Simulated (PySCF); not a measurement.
Bonds: W1-N2 2.147 Å, W1-C4 2.020 Å, W1-C6 2.071 Å, W1-C8 2.069 Å, W1-C10 2.069 Å, W1-C12 2.071 Å, N2-N3 1.107 Å, C4-O5 1.146 Å, C6-O7 1.143 Å, C8-O9 1.143 Å, C10-O11 1.143 Å, C12-O13 1.142 Å.

Geometry: PBE0-D3(BJ)/def2-SVP; GIAO shifts from PySCF, gas phase, scalar relativity only through the core potential, averaged over equivalent atoms.

At PBE0/pcSseg-1 (def2-TZVP on W) (244 basis functions, 65 s wall time on 1 thread of an Arm Neoverse V2, shared host):
```tsv
atoms	δ (ppm)
N3	389.7
N2	338.6
C4	215.5
C6/C8/C10/C12	210.6
O7/O9/O11/O13	414.2
O5	413.3
```

Referencing at the same level of theory: ¹⁵N (σ = 265.67 ppm) against NH3; ¹³C (σ = 184.41 ppm) vs TMS; ¹⁷O (σ = 334.56 ppm) vs H2O.

Estimate the result of repeating the calculation with KT2/pcSseg-1 (def2-TZVP on W).

Results:


| atoms | δ at KT2/pcSseg-1 (def2-TZVP on W) | change |
| --- | --- | --- |
| N3 | 361.1 | -28.6 |
| N2 | 307.1 | -31.5 |
| C4 | 192.5 | -23.0 |
| C6/C8/C10/C12 | 187.9 | -22.7 |
| O7/O9/O11/O13 | 392.1 | -22.1 |
| O5 | 392.9 | -20.4 |

δ = σ(ref) − σ, references computed at the same level: ¹⁵N (264.30 ppm) against NH3; ¹³C (183.22 ppm) against TMS; ¹⁷O (330.66 ppm) against H2O.

The largest change is at N2 (nitrogen bonded to N, W). Cost: 244 basis functions, 61 s wall time on 1 thread of an Arm Neoverse V2, shared host.

W is described by an effective core potential, so it has no shielding of its own here; spin–orbit effects on the atoms bonded to it, which can be large, are absent, and the values of these neighbours are rough. Unscaled 17O shifts of doubly bonded oxygen tend to come out too high, by tens of ppm or more. Experimental scales use liquid or dissolved standards, which lie at an offset from isolated NH3 (liquid NH3: subtract about 20 ppm) and H2O (liquid H2O: subtract about 36 ppm). Unscaled 15N shifts of sp2 nitrogen come out 20 to 40 ppm too high even then.
